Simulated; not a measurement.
Single points on AlH2(iPr) (C3H9Al).

```yaml
crystal:
  periodic: [false, false, false]
  atoms:
    - {symbol: Al, position_ang: [1.329890, 1.367827, -0.126268]}
    - {symbol: C, position_ang: [0.219622, -0.271408, -0.124257]}
    - {symbol: C, position_ang: [-0.960429, -0.228104, -1.109998]}
    - {symbol: C, position_ang: [-0.228306, -0.714682, 1.279564]}
    - {symbol: H, position_ang: [2.257037, 1.707733, 1.121986]}
    - {symbol: H, position_ang: [1.352146, 2.327832, -1.395565]}
    - {symbol: H, position_ang: [0.932934, -1.039973, -0.497621]}
    - {symbol: H, position_ang: [-0.642760, 0.035284, -2.132282]}
    - {symbol: H, position_ang: [-1.717211, 0.516097, -0.804790]}
    - {symbol: H, position_ang: [-1.479160, -1.202935, -1.166890]}
    - {symbol: H, position_ang: [-0.736691, -1.696232, 1.252794]}
    - {symbol: H, position_ang: [0.617626, -0.801520, 1.981233]}
    - {symbol: H, position_ang: [-0.944708, 0.000090, 1.722081]}
basis:
  gaussian: {orbitals: def2-SVP, initial_orbitals: start.molden}
hamiltonian: {xc: pbe, dispersion: d4}
scf: {omitted_lower_state_checks: [starts]}
output: {orbitals: {seedname: orbitals}}
```

The file start.molden holds the orbitals of an earlier run on this structure, at another level or in another basis.

```sh
$ dft run in.yaml --threads 2 --pin off --events-out ev --progress --plain --max-ram 4352MiB
```

Shortened log:

```
Functional definition: PBE
1189 factors; their error is unknown
mean field evaluation 1: about -9841.0109 eV, gradient 6.9e0 eV
mean field evaluation 2: about -9841.1457 eV, gradient 1.1e-1 eV
mean field evaluation 4: about -9841.0858 eV, gradient 1.9e-4 eV
mean field -9841.08584019 eV, -361.6532340995 hartree, gradient 1.8e-5 eV, S^2 0.000000; 0 other end points of the search recorded, 0 dependent functions left out
reference -9841.08588021 eV, -361.6532355702 hartree; 20, 20 occupied and 85, 85 virtual orbitals, 1189 factors
Total energy: -9841.31890403 eV, -361.6617990376 hartree
Checks for a lower state left out: starts
```

Run time 1.7 s (2 threads of Intel Xeon Platinum 8375C on a shared host).

As the first input, with `hamiltonian: {xc: pbe0, dispersion: d4}` (abridged; 1.8 s):

```
Functional definition: PBE0
mean field -9842.62778397 eV, -361.7098994883 hartree, gradient 1.0e-5 eV, S^2 0.000000
Total energy: -9842.82425069 eV, -361.7171195070 hartree
Checks for a lower state left out: starts
```

The first input with `gaussian: {orbitals: def2-TZVP, initial_orbitals: start.molden}`, `hamiltonian: {xc: pbe}`, `correlation: {method: rpa}` and without the key `output` (abridged; 6.5 s):

```
Functional definition: PBE
mean field -9846.96780222 eV, -361.8693922170 hartree, gradient 8.5e-6 eV, S^2 0.000000
8 core orbitals not correlated: weight in the atoms' cores, before any rotation towards them, 1.000 or more for the frozen orbitals, at most 0.000 for the correlated occupied ones
Total energy: -9844.88182987 eV, -361.7927341472 hartree
Checks for a lower state left out: starts
```

First input, but with `gaussian: {orbitals: def2-TZVP, initial_orbitals: start.molden}`, `hamiltonian: {xc: r2scan, dispersion: d4}` (abridged; 4.2 s):

```
Functional definition: r2SCAN
mean field -9852.69117397 eV, -362.0797222496 hartree, gradient 1.6e-5 eV, S^2 0.000000
Total energy: -9852.74990895 eV, -362.0818807202 hartree
Checks for a lower state left out: starts
```

First input, but with `gaussian: {orbitals: def2-TZVP, initial_orbitals: start.molden}`, `hamiltonian: {xc: hf}` (abridged; 1.5 s):

```
Functional definition: HF
mean field -9817.50171790 eV, -360.7865335911 hartree, gradient 1.4e-5 eV, S^2 0.000000
Total energy: -9817.50171790 eV, -360.7865335911 hartree
Checks for a lower state left out: starts
```

As the first input, with `gaussian: {orbitals: def2-TZVP, initial_orbitals: start.molden}`, `correlation: {method: ccsd_t}` and without the key `hamiltonian` (abridged; 36 s):

```
Functional definition: HF
mean field -9817.50179187 eV, -360.7865363097 hartree, gradient 1.5e-6 eV, S^2 0.000000
8 core orbitals not correlated: weight in the atoms' cores, before any rotation towards them, 1.000 or more for the frozen orbitals, at most 0.000 for the correlated occupied ones
second order -16.17295887 eV of doubles, -0.00000000 eV of singles
cycle   1  -17.16156204 eV  change   -9.9e-1 eV  update   8.7e-2
cycle   2  -17.66269918 eV  change   -5.0e-1 eV  update   2.6e-2
cycle   3  -17.71915724 eV  change   -5.6e-2 eV  update   8.7e-3
cycle   4  -17.71791424 eV  change    1.2e-3 eV  update   2.4e-3
cycle   5  -17.71789401 eV  change    2.0e-5 eV  update   7.7e-4
cycle   6  -17.71775970 eV  change    1.3e-4 eV  update   2.4e-4
cycle   7  -17.71772518 eV  change    3.5e-5 eV  update   8.2e-5
cycle   8  -17.71773387 eV  change   -8.7e-6 eV  update   3.0e-5
perturbative correction -0.64185941 eV, -0.0235878983 hartree
Total energy: -9835.86138515 eV, -361.4612389181 hartree
Checks for a lower state left out: starts
```

The first input with `gaussian: {orbitals: def2-TZVP, initial_orbitals: start.molden}`, `output: {forces: true, orbitals: {seedname: orbitals}}` (abridged; 3.7 s):

```
Functional definition: PBE
mean field -9846.96788074 eV, -361.8693951026 hartree, gradient 1.8e-5 eV, S^2 0.000000
Total energy: -9847.20095646 eV, -361.8779604775 hartree
Atom 0 force    -0.081363    -0.096781     0.006210 eV/Å
Atom 1 force    -0.039383    -0.069300    -0.004753 eV/Å
Atom 2 force    -0.030464     0.032432    -0.036475 eV/Å
Atom 3 force    -0.002384     0.015168     0.057783 eV/Å
Atom 4 force     0.078186     0.025376     0.113025 eV/Å
Atom 5 force    -0.001799     0.081155    -0.114293 eV/Å
Atom 6 force    -0.021026     0.011372     0.008535 eV/Å
Atom 7 force    -0.012518    -0.004273     0.062007 eV/Å
Atom 8 force     0.054733    -0.044937    -0.011416 eV/Å
Atom 9 force     0.031405     0.032909     0.017895 eV/Å
Atom 10 force     0.021760     0.040632    -0.018213 eV/Å
Atom 11 force    -0.044665     0.016229    -0.042829 eV/Å
Atom 12 force     0.047518    -0.039981    -0.037477 eV/Å
Dipole moment:    -0.069603    -0.132320    -0.005890 e Å
Checks for a lower state left out: starts
```

Geometry: B3LYP-D4/def2-SVP.

Correlated methods freeze 8 core orbitals. Another isomer (singlet) lies 1.17 eV lower at PBE0-D4/def2-TZVP; other spin states weren't run for this one.
